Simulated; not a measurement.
A set of 12 reactions (ligand exchange), with CCSD(T)/CBS values in kJ/mol:

```csv
reaction,ΔE
`CN([SiH3])C=O` + `CBN[SiH3]` → `CBN([SiH3])[SiH3]` + `CNC=O`,4.6
`NC[SiH](O)F` + HBr → `NC[SiH](F)Br` + H₂O,8.7
`SB[CH2][GaH2]` + CH₃SH → `C[S][GaH2]` + `CBS`,-77.6
`[NH2][Zr]([NH2])([F])[Cl]` + `CNC` → `C[N](C)[Zr]([NH2])([F])[Cl]` + NH₃,-15.7
`O[SiH](F)CF` + NH₃ → `N[SiH](F)CF` + H₂O,40.2
`O=CO[SiH2][NH][AlH2]` + `C[SiH](O)F` → `C[SiH](F)[O][AlH2]` + `N[SiH2]OC=O`,-52.1
`F[SiH2]CC[SiH3]` + `[SiH3]C[AsH2]` → `[SiH3]C[AsH][SiH3]` + `CC[SiH2]F`,-40.4
`Cl[SiH]1[BH][GeH2]1` + H–F → `F[SiH]1[BH][GeH2]1` + HCl,-29.0
`C[SiH2][SiH2]N` + `CC[SeH]` → `CC[Se][SiH2]C` + `N[SiH3]`,-72.3
`CNC(=O)[SiH3]` + `[NH2][In]([NH2])[OH]` → `[NH2][In]([NH2])[O][SiH3]` + `CNC=O`,-126.3
`N[SiH](O)[GaH2]` + `C=N` → `C=N[SiH](O)[GaH2]` + NH₃,16.6
`N[SiH]([SiH3])[InH2]` + HBr → `N[SiH]([SiH3])Br` + `[InH3]`,-84.9
```

Gas-phase electronic energies from the program, PBE0-D4/def2-TZVP geometries. CBS: MP2 limit from def2 TZ/QZ plus the TZ coupled-cluster correction, frozen cores. This one scheme is used for every species. Functionals use def2-TZVPP. B3LYP here is the variant with VWN-RPA as its local correlation; programs differ in this. Elements past krypton have def2 core potentials. For As, Br, Ga, Ge, In, Se, Zr outer-core shells are correlated without core-valence functions, which leaves a few kJ/mol of doubt a bond. Scalar relativity is left out up to krypton. One conformer a species, not always the lowest. Close contacts that the SMILES don't draw, and that count in the energies: Ga···S 2.64 Å in `SB[CH2][GaH2]`.

Q: Give the mean, mean absolute and largest difference (level minus CCSD(T)/CBS, kJ/mol) for: r2SCAN-D4, B2PLYP, PBE, r2SCAN, PBE0, B3LYP, HF/def2-TZVPP, SCS-MP2/def2-TZVPP, CCSD/def2-TZVPP, HF/def2-QZVPP, MP2/def2-QZVPP, SCS-MP2/def2-QZVPP, MP2/CBS(def2), CCSD/CBS(def2). (Best estimate.)

A: the program gave:
```
             level  mean  mean absolute  largest
         r2SCAN-D4   0.7            2.6      5.8
            B2PLYP  -0.3            4.4    -11.9
               PBE   4.3            6.0     20.5
            r2SCAN   0.9            3.0      6.5
              PBE0   2.2            4.1     12.1
             B3LYP   0.5            6.7    -18.9
     HF/def2-TZVPP  -6.2           14.1    -38.6
SCS-MP2/def2-TZVPP  -1.2            3.5     -8.5
   CCSD/def2-TZVPP   0.3            3.7      9.6
     HF/def2-QZVPP  -6.5           14.6    -38.6
    MP2/def2-QZVPP  -1.8            3.1     -9.7
SCS-MP2/def2-QZVPP  -1.9            3.0     -7.9
     MP2/CBS(def2)  -2.2            3.7    -11.4
    CCSD/CBS(def2)  -0.8            2.3      5.2
```

The largest T1 diagnostic in the set is 0.016, for `[NH2][Zr]([NH2])([F])[Cl]` (customary mark 0.02).

CCSD(T)/CBS is a level of theory with its own doubt, and the functionals carry their triple-zeta basis error, so these figures describe this set and don't rank the functionals.

Wall times of runs on species here (2 to 15 atoms): PBE0-D4/def2-TZVPP single point (43 runs), 0.15 to 11 s each on 2 to 4 threads, plus one NVIDIA H100 GPU for 3 of the runs; CCSD(T)/def2-QZVPP single point (11 runs), 0.75 to 49 s each on 2 to 4 threads, plus one NVIDIA H100 GPU for 2 of the runs; PBE0-D4/def2-TZVP relaxation (43 runs), 0.65 s to 1.9 min each on 2 to 4 threads, plus one NVIDIA H100 GPU for 5 of the runs; PBE0-D4/def2-TZVP vibrational analysis (37 runs), 0.8 s to 7.2 min each on 2 to 4 threads, plus one NVIDIA H100 GPU for 3 of the runs. They ran on various AMD EPYC, Arm Neoverse and Intel Xeon processors (where recorded). Some hosts and some GPUs were shared, so the times are rough. The program was a development build.
